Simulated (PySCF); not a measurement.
Species: C8H7PS.
SMILES with atom numbers: `[CH:1]#[C:2][c:3]1[p:4][cH:5][c:6]([CH:7]2[CH2:8][CH2:9]2)[s:10]1` (hydrogens: H11 on C1; H12 on C5; H13 on C7; H14, H15 on C8; H16, H17 on C9)

Cartesian coordinates in Å at the PBE0-D3(BJ)/def2-SVP level; atoms count from 1:
```xyz
17
C8H7PS angstrom
C      4.9043   -0.3264   -0.5901
C      3.7399   -0.3774   -0.2444
C      2.3892   -0.4399    0.1581
P      1.7614   -1.4616    1.4061
C      0.1107   -0.8883    1.1959
C     -0.1375    0.0640    0.2359
C     -1.4335    0.6883   -0.1142
C     -2.4565    0.9665    0.9594
C     -2.7087   -0.1136   -0.0370
S      1.2463    0.5721   -0.6472
H      5.9344   -0.2882   -0.8920
H     -0.7011   -1.2812    1.8152
H     -1.3746    1.4213   -0.9238
H     -2.1884    0.6808    1.9801
H     -3.0269    1.8958    0.8843
H     -3.4573    0.0529   -0.8157
H     -2.6180   -1.1536    0.2880
```

Computed with PySCF at PBE0/pcSseg-1, non-relativistic, on one gas-phase PBE0-D3(BJ)/def2-SVP geometry that isn't relaxed in the solvent. The solvent is an IEF-PCM continuum (van der Waals radii × 1.2). The model holds no explicit solvent molecules, cavitation or dispersion.

```csv
run,E − E(gas) (kcal/mol),HOMO (eV),HOMO–LUMO gap (eV),dipole (D)
gas,0.00,-6.37,4.50,2.58
P,-3.67,-6.42,4.48,3.31
Q,-1.97,-6.39,4.49,2.97
```

Q: The runs were made in chloroform and cyclohexane. Which run belongs to which solvent?

A: P = chloroform, Q = cyclohexane. The dielectric constants are 2.017 (cyclohexane), 4.711 (chloroform), and the energy falls further as ε rises. In this model the ground state sees the solvent through ε alone.

Q: How constant is the ratio of the lowering to (ε − 1)/(2ε + 1)?

A: 
```
    solvent  (ε − 1)/(2ε + 1)  E − E(gas) (kcal/mol)  ratio (kcal/mol)  polarisation term (kcal/mol)
cyclohexane             0.202                  -1.97              -9.7                         -2.09
 chloroform             0.356                  -3.67             -10.3                         -4.11
```

The ratio changes by +5.8 % in size from cyclohexane to chloroform. The polarisation term is half the interaction of the solute with the induced surface charges.

Hardware: one thread, Arm Neoverse V2 (aarch64), shared host with 96 logical CPUs at a one-minute load of 42. Cost: 41 s wall, 1.2 GiB resident at most. This is the whole shielding run at PBE0/pcSseg-1 in chloroform, SCF included.
